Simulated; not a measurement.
The aim was a calculation of CH₂N, charge +1, singlet, at a GFN2-xTB geometry with HF/def2-TZVP.

The input:
Input:
```yaml
crystal:
  periodic: [false, false, false]
  atoms:
    - {symbol: C, position_ang: [-0.00000000, -0.00000000, -1.13447365]}
    - {symbol: N, position_ang: [0.00000000, 0.00000000, 1.00659849]}
    - {symbol: H, position_ang: [-0.00000000, -0.00000000, -3.16508760]}
    - {symbol: H, position_ang: [0.00000000, 0.00000000, 2.92574005]}
basis:
  gaussian:
    orbitals: def2-TZVP
hamiltonian:
  xc: hf
total_charge: 1
```

What the program printed (banner, timings and long lists left out):

```
Functional definition: HF
503 factors; their error is unknown
mean field evaluation 1: about -2481.3975 eV, gradient 9.9e1 eV
mean field evaluation 2: about -2269.1990 eV, gradient 2.1e2 eV
mean field evaluation 4: about -2514.6456 eV, gradient 1.8e1 eV
mean field evaluation 8: about -2516.2686 eV, gradient 4.5e-1 eV
mean field evaluation 16: about -2481.4270 eV, gradient 9.9e1 eV
mean field evaluation 32: about -2512.8852 eV, gradient 1.9e-1 eV
mean field evaluation 64: about -2516.2688 eV, gradient 3.1e-1 eV
mean field evaluation 96: about -2513.7015 eV, gradient 7.4e0 eV
mean field evaluation 128: about -2497.5932 eV, gradient 1.1e1 eV
mean field evaluation 160: about -2513.5742 eV, gradient 2.4e-1 eV
mean field evaluation 192: about -2511.9740 eV, gradient 5.5e0 eV
mean field evaluation 224: about -2507.6456 eV, gradient 1.2e1 eV
mean field -2516.27913755 eV, -92.4715527097 hartree, gradient 9.5e-6 eV, S^2 0.000000; 2 other end points of the search recorded, 0 dependent functions left out
reference -2516.27913755 eV, -92.4715527097 hartree; 7, 7 occupied and 67, 67 virtual orbitals, 503 factors
Total energy: -2516.27913755 eV, -92.4715527097 hartree
```

### Question
Why isn't this the intended calculation, and what should change?

### Answer
Coordinates in bohr were typed under position_ang. The run ends without an error, but with the wrong result: -92.47155 Eh against -93.19815 Eh for the correct input (455.9 kcal/mol). Mend: convert them to ångström.
Input:
```diff
   atoms:
-    - {symbol: C, position_ang: [-0.00000000, -0.00000000, -1.13447365]}
-    - {symbol: N, position_ang: [0.00000000, 0.00000000, 1.00659849]}
-    - {symbol: H, position_ang: [-0.00000000, -0.00000000, -3.16508760]}
-    - {symbol: H, position_ang: [0.00000000, 0.00000000, 2.92574005]}
+    - {symbol: C, position_ang: [-0.00000000, -0.00000000, -0.60033760]}
+    - {symbol: N, position_ang: [0.00000000, 0.00000000, 0.53266898]}
+    - {symbol: H, position_ang: [-0.00000000, -0.00000000, -1.67489223]}
+    - {symbol: H, position_ang: [0.00000000, 0.00000000, 1.54823496]}
 basis:
```
